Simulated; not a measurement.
Gas-phase electronic energies from the program, PBE0-D4/def2-TZVP geometries. CCSD(T)/CBS is the MP2 limit (def2-TZVPP, def2-QZVPP) plus CCSD(T) − MP2 in def2-TZVPP, frozen cores. DFT in def2-TZVPP. B3LYP here is the variant with VWN-RPA as its local correlation; programs differ in this. Each species was taken in one conformer, which may not be the lowest.

Consider the redistribution: `O=C=NB(F)Cl` + `O=C[SiH]([SiH3])Cl` → `O=C=NB(Cl)Cl` + `O=C[SiH](F)[SiH3]`.

```
             level  ΔE (kJ/mol)  difference from CCSD(T)/CBS
            PBE-D4         32.5                          1.6
           ωB97M-V         34.2                          3.3
              PBE0         34.6                          3.7
             B3LYP         30.8                         -0.1
     HF/def2-TZVPP         38.9                          8.0
    MP2/def2-TZVPP         28.5                         -2.4
SCS-MP2/def2-TZVPP         28.2                         -2.7
   CCSD/def2-TZVPP         32.3                          1.4
      HF/CBS(def2)         38.0                          7.1
     MP2/CBS(def2)         28.0                         -2.9
       CCSD(T)/CBS         30.9                            0
```

Largest T1 diagnostic among the species: 0.015.

In def2-TZVPP, CCSD(T) changes the Hartree–Fock value by −7.6 kJ/mol (the triples alone add −1.0 kJ/mol) and MP2 changes it by −10.4 kJ/mol.

CCSD(T)/CBS has its own doubt, a few kJ/mol and more with outer-core shells, so smaller differences from it don't rank the levels.

Wall-clock times of runs on species here (6 to 10 atoms): PBE-D4/def2-TZVPP single point (4 runs), 1.6 to 4.3 s each; wB97M-V/def2-TZVPP single point (4 runs), 7 to 21 s each; PBE0-D4/def2-TZVP relaxation (4 runs), 26 to 94 s each; PBE0-D4/def2-TZVP vibrational analysis (2 runs), 69 s to 3.2 min each. They ran on 2 to 4 threads of Arm Neoverse V2 or Intel Xeon Platinum 8488C (where recorded). Some hosts were shared with other jobs. The program was a development build.
